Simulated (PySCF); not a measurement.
A PySCF script (with the pyscf-properties extension) for the NMR shieldings of SMILES [SeH][SiH2]O/C=C/C(C)C, C₅H₁₂OSeSi, on a GFN2-xTB geometry:

```python
import basis_set_exchange as bse
import numpy as np
from pyscf import gto, dft
from pyscf.prop import nmr

atoms = """
C    -2.356999    0.976411    0.367261
C    -1.638786   -0.019778   -0.545054
C    -2.170735   -1.435462   -0.312391
C    -0.163258    0.022597   -0.286080
C     0.740237    0.334041   -1.197712
O     2.075160    0.384572   -1.000906
Si    2.963364    0.127027    0.322551
Se    5.004526    0.525802   -0.564274
H    -1.984482    1.983779    0.197323
H    -2.193133    0.719463    1.411480
H    -3.426651    0.964228    0.171503
H    -1.821201    0.260644   -1.587371
H    -3.236549   -1.478174   -0.523419
H    -1.661342   -2.145245   -0.959519
H    -2.012041   -1.734980    0.721109
H     0.156808   -0.220923    0.717624
H     0.476108    0.584058   -2.217994
H     2.864781   -1.246553    0.810901
H     2.672660    1.080660    1.390323
H     5.706384    0.328511    0.671912
"""
names = dict.fromkeys(["C", "O", "Si", "Se", "H"], "pcSseg-1")
basis = {el: gto.basis.parse(bse.get_basis(n, elements=[el], fmt="nwchem")) for el, n in names.items()}
mol = gto.M(atom=atoms, basis=basis, charge=0, verbose=0)
mf = dft.RKS(mol, xc="PBE0")
mf.grids.level = 2
mf.grids.alignment = dft.numint.BLKSIZE   # the property module wants whole blocks of grid points
mf.conv_tol = 1e-9
mf.kernel()

calc = nmr.RKS(mf)   # GIAO
C = mf.mo_coeff
Co = C[:, mf.mo_occ > 0]
resp = mf.gen_response(singlet=True, hermi=2)
def vind(x):   # induced exchange potential for any number of trial vectors
    d = np.einsum("pi,xij,qj->xpq", C, 2 * x.reshape(-1, C.shape[1], Co.shape[1]), Co, optimize=True)
    return np.einsum("xpq,pi,qj->xij", resp(d - d.transpose(0, 2, 1)), C, Co, optimize=True).ravel()
mo1, _ = nmr.rhf.solve_mo1(calc, with_cphf=vind)
sigma = calc.kernel(mo1)
for i, s in enumerate(sigma):   # ppm
    print("%2d %-2s %9.2f" % (i, mol.atom_pure_symbol(i), np.trace(s) / 3))
```

**Question.** Give the expected output.

**Answer.** 
```
 0 C     160.30
 1 C     153.98
 2 C     160.27
 3 C      64.55
 4 C      39.22
 5 O     242.96
 6 Si    361.73
 7 Se   2269.11
 8 H      30.53
 9 H      30.84
10 H      30.53
11 H      29.65
12 H      30.53
13 H      30.55
14 H      30.84
15 H      27.01
16 H      25.15
17 H      25.79
18 H      25.82
19 H      32.16
```

These numbers come from an equivalent density-fitted implementation of the same equations, which agrees with the script to about 0.01 ppm for H and up to a few tenths of a ppm for heavy atoms, so last digits may differ.

Relativistic effects, spin–orbit coupling among them, are left out; they matter for Se and for the light atoms bonded to it.

Size and cost of the density-fitted run: 227 basis functions, 44 s wall time on 1 thread of an Intel Xeon 6975P-C, shared host; peak memory 1.1 GiB.
